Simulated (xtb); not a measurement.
xtb input (GFN1-xTB):

```bash
xtb mol.xyz --gfn 1 --opt tight --chrg 0 --uhf 0
```
mol.xyz:
```
3

Te    -0.00070909     0.04327509     0.00226130
H     -1.16040669    -1.14501690    -0.04830027
H      1.19727946    -1.10528797    -0.06928709
```

Output:

```
           -------------------------------------------------
          |                Calculation Setup                |
           -------------------------------------------------

           -------------------------------------------------
          |                 G F N 1 - x T B                 |
           -------------------------------------------------

        Reference                      10.1021/acs.jctc.7b00118
      * Hamiltonian:
        H0-scaling (s, p, d)           1.850000    2.250000    2.000000
        zeta-weighting                 0.000000
      * Dispersion:
        s8                             2.400000
        a1                             0.630000
        a2                             5.000000
        s9                             0.000000
      * Repulsion:
        kExp                           1.500000
        rExp                           1.000000
      * Coulomb:
        alpha                          2.000000
        third order                    atomic
        anisotropic                    false
      * Halogen bond correction:
        rad-scale                      1.300000
        damping                        0.440000

          ...................................................
          :                      SETUP                      :
          :.................................................:
          :  # basis functions                  14          :
          :  # atomic orbitals                  13          :
          :  # shells                            7          :
          :  # electrons                         8          :
          :  # halogen bonds                     0          :
          :  max. iterations                   250          :
          :  Hamiltonian                  GFN1-xTB          :
          :  restarted?                      false          :
          :  GBSA solvation                  false          :
          :  PC potential                    false          :
          :  electronic temp.          300.0000000     K    :
          :  accuracy                    1.0000000          :
          :  -> integral cutoff          0.2500000E+02      :
          :  -> integral neglect         0.1000000E-07      :
          :  -> SCF convergence          0.1000000E-05 Eh   :
          :  -> wf. convergence          0.2000000E-04 e    :
          :  Broyden damping             0.4000000          :
          :  net charge                          0          :
          :  unpaired electrons                  0          :
          ...................................................

 iter      E             dE          RMSdq      gap      omega  full diag
   1     -4.8523132 -0.485231E+01  0.480E-01    4.70       0.0  T
   2     -4.8527814 -0.468197E-03  0.215E-01    4.76       1.0  T
   3     -4.8527872 -0.577528E-05  0.151E-01    4.77       1.0  T
   4     -4.8527873 -0.152105E-06  0.948E-04    4.77      60.9  T
   5     -4.8527873 -0.113503E-08  0.105E-05    4.77    5481.8  T
   6     -4.8527873 -0.648370E-13  0.709E-06    4.77    8143.1  T

[...]
        13                          0.8920501              24.2739
      -------------------------------------------------------------
                  HL-Gap            0.1770170 Eh            4.8169 eV
             Fermi-level           -0.2688359 Eh           -7.3154 eV

 SCC (total)                   0 d,  0 h,  0 min,  0.002 sec
 SCC setup                      ...        0 min,  0.000 sec (  4.553%)
 Dispersion                     ...        0 min,  0.000 sec (  1.362%)
 classical contributions        ...        0 min,  0.000 sec (  0.375%)
 integral evaluation            ...        0 min,  0.001 sec ( 41.351%)
 iterations                     ...        0 min,  0.000 sec ( 14.235%)
 molecular gradient             ...        0 min,  0.000 sec ( 32.803%)
 printout                       ...        0 min,  0.000 sec (  4.353%)

         :::::::::::::::::::::::::::::::::::::::::::::::::::::
         ::                     SUMMARY                     ::
         :::::::::::::::::::::::::::::::::::::::::::::::::::::
         :: total energy              -4.843262736317 Eh    ::
         :: gradient norm              0.000050524938 Eh/a0 ::
         :: HOMO-LUMO gap              4.816876549268 eV    ::
         ::.................................................::
         :: SCC energy                -4.854176811352 Eh    ::
         :: -> electrostatic           0.000434453933 Eh    ::
         :: repulsion energy           0.011286815051 Eh    ::
         :: dispersion energy         -0.000372740016 Eh    ::
         :: halogen bond corr.         0.000000000000 Eh    ::
         :: add. restraining           0.000000000000 Eh    ::
         :: total charge              -0.000000000000 e     ::
         :::::::::::::::::::::::::::::::::::::::::::::::::::::

           -------------------------------------------------
          |                Property Printout                |
           -------------------------------------------------

    * Orbital Energies and Occupations

         #    Occupation            Energy/Eh            Energy/eV
      -------------------------------------------------------------
         1        2.0000           -1.1036199             -30.0310
         2        2.0000           -0.4854916             -13.2109
         3        2.0000           -0.4585957             -12.4790
         4        2.0000           -0.3573444              -9.7238 (HOMO)
         5                         -0.1803274              -4.9070 (LUMO)
         6                         -0.1049073              -2.8547
         7                         -0.0747481              -2.0340
         8                         -0.0546551              -1.4872
         9                         -0.0067984              -0.1850
        10                         -0.0067984              -0.1850
        11                         -0.0067984              -0.1850
        12                          0.3591642               9.7734
        13                          0.8920501              24.2739
      -------------------------------------------------------------
                  HL-Gap            0.1770170 Eh            4.8169 eV
             Fermi-level           -0.2688359 Eh           -7.3154 eV

  Mulliken/CM5 charges         n(s)   n(p)   n(d)
     1Te   -0.06204 -0.13712   1.979  4.084 -0.002
     2H     0.03102  0.06856   0.969  0.000  0.000
     3H     0.03102  0.06856   0.969  0.000  0.000

Wiberg/Mayer (AO) data.
largest (>0.10) Wiberg bond orders for each atom

 ---------------------------------------------------------------------------
     #   Z sym  total        # sym  WBO       # sym  WBO       # sym  WBO
 ---------------------------------------------------------------------------
     1  52 Te   1.981 --     2 H    0.991     3 H    0.991
     2   1 H    1.001 --     1 Te   0.991
     3   1 H    1.001 --     1 Te   0.991
 ---------------------------------------------------------------------------

Topologies differ in total number of bonds
Writing topology from bond orders to xtbtopo.mol

 dipole moment from electron density (au)
     X       Y       Z
   0.0000  -0.0012  -0.0001  total (Debye):    0.003

           -------------------------------------------------
          |                Geometry Summary                 |
           -------------------------------------------------

      molecular mass/u    :      129.6190080
   center of mass at/Å    :       -0.0003494       0.0213243       0.0011143
  moments of inertia/u·Å² :        0.2690522E+01   0.2731205E+01   0.5421727E+01
rotational constants/cm⁻¹ :        0.6265562E+01   0.6172232E+01   0.3109273E+01

 * 2 selected distances

     #   Z          #   Z                                           value/Å
     1  52 Te       2   1 H                                       1.6463876 (max)
     1  52 Te       3   1 H                                       1.6463876 (min)

 * 1 distinct bonds (by element types)

   Z      Z             #   av. dist./Å        max./Å        min./Å
   1 H   52 Te          2     1.6463876     1.6463876     1.6463876
Note: The following floating-point exceptions are signalling: IEEE_UNDERFLOW_FLAG IEEE_DENORMAL
normal termination of xtb

optimized geometry written to: xtbopt.xyz

           -------------------------------------------------
          | TOTAL ENERGY               -4.843262736317 Eh   |
          | GRADIENT NORM               0.000050524938 Eh/α |
          | HOMO-LUMO GAP               4.816876549268 eV   |
           -------------------------------------------------

------------------------------------------------------------------------
------------------------------------------------------------------------
 total:
 SCF:
 ANC optimizer:
```
